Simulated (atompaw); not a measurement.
Logarithmic derivatives: selenium (Se), PAW (atompaw)

* Element: Se
* Generator: atompaw 4.2.0.5
* Type: PAW
* Functional: PBEsol
* Relativity: scalar-relativistic
* Frozen core: [Ar]
* Valence charge: 16
* Reference configuration: 3d10 4s2 4p4
* Partial waves: 4s (bound): rc 1.40 bohr; 4s channel at -0.4 Ry: rc 1.55 bohr; 4p (bound): rc 1.55 bohr; 4p channel at -0.05 Ry: rc 1.55 bohr; 3d (bound): rc 1.15 bohr; 3d channel at -1.5 Ry: rc 1.15 bohr
* Local potential: bessel scheme, radius 1.30 bohr
* Core correction: smooth core density matched at 0.80 bohr
* Augmentation charge: besselshape compensation charge, radius 1.45 bohr; PAW radius 1.55 bohr; waves and projectors: custom polynom gramschmidtortho

The phase is arctan(r·u′/u) with u = r·R(r), unwrapped; energies in Ry, scanned from -6 to 5 Ry. A pole is an energy at which the radial function vanishes at the test radius. The pseudo phase is shifted by a multiple of π to meet the all-electron one at the reference energy, and phase errors are pseudo minus all-electron; the curves can meet again beyond the range given. Levels narrower than the energy grid can be missing from the lists of poles.

Problem. For each channel, where are the poles, and over which energies does the pseudopotential scatter like the atom?

Solution.

```json
{"channel": "s", "radius (bohr)": "1.55", "reference energy (Ry)": "-1.27", "poles, all-electron": "none", "poles, pseudo": "0.86", "unbroken range about the reference energy with phases within 0.05 rad": "below 0.8", "phase error 1 Ry above the reference energy (rad)": "-0.000"}
{"channel": "p", "radius (bohr)": "1.55", "reference energy (Ry)": "-0.48", "poles, all-electron": "none", "poles, pseudo": "2.94", "unbroken range about the reference energy with phases within 0.05 rad": "below 2.7", "phase error 1 Ry above the reference energy (rad)": "-0.000"}
{"channel": "d", "radius (bohr)": "1.55", "reference energy (Ry)": "-3.90", "poles, all-electron": "-3.67", "poles, pseudo": "-3.67", "unbroken range about the reference energy with phases within 0.05 rad": "below 3.2", "phase error 1 Ry above the reference energy (rad)": "+0.000"}
```

Phases in the p channel:

| E (Ry) | all-electron | pseudo |
| --- | --- | --- |
| -6.00 | 1.274 | 1.270 |
| -5.76 | 1.266 | 1.262 |
| -5.52 | 1.257 | 1.254 |
| -5.28 | 1.248 | 1.245 |
| -5.04 | 1.238 | 1.236 |
| -4.80 | 1.227 | 1.225 |
| -4.56 | 1.216 | 1.214 |
| -4.32 | 1.203 | 1.201 |
| -4.08 | 1.189 | 1.187 |
| -3.84 | 1.174 | 1.172 |
| -3.60 | 1.157 | 1.155 |
| -3.36 | 1.138 | 1.137 |
| -3.12 | 1.117 | 1.116 |
| -2.88 | 1.093 | 1.093 |
| -2.64 | 1.067 | 1.066 |
| -2.40 | 1.036 | 1.035 |
| -2.16 | 1.000 | 1.000 |
| -1.92 | 0.960 | 0.959 |
| -1.68 | 0.911 | 0.911 |
| -1.44 | 0.854 | 0.854 |
| -1.20 | 0.786 | 0.786 |
| -0.96 | 0.704 | 0.703 |
| -0.72 | 0.603 | 0.603 |
| -0.48 | 0.482 | 0.482 |
| -0.24 | 0.336 | 0.336 |
| 0.00 | 0.166 | 0.166 |
| 0.24 | -0.023 | -0.023 |
| 0.48 | -0.220 | -0.221 |
| 0.72 | -0.411 | -0.411 |
| 0.96 | -0.584 | -0.585 |
| 1.20 | -0.732 | -0.734 |
| 1.44 | -0.856 | -0.859 |
| 1.68 | -0.959 | -0.963 |
| 1.92 | -1.043 | -1.050 |
| 2.16 | -1.113 | -1.124 |
| 2.40 | -1.171 | -1.191 |
| 2.64 | -1.221 | -1.260 |
| 2.88 | -1.263 | -1.401 |
| 3.12 | -1.299 | -4.277 |
| 3.36 | -1.331 | -4.409 |
| 3.60 | -1.359 | -4.457 |
| 3.84 | -1.383 | -4.489 |
| 4.08 | -1.405 | -4.516 |
| 4.32 | -1.425 | -4.538 |
| 4.56 | -1.443 | -4.557 |
| 4.80 | -1.459 | -4.574 |

Run time: the atompaw run behind this took 18 s of wall time on one thread (processor not recorded).
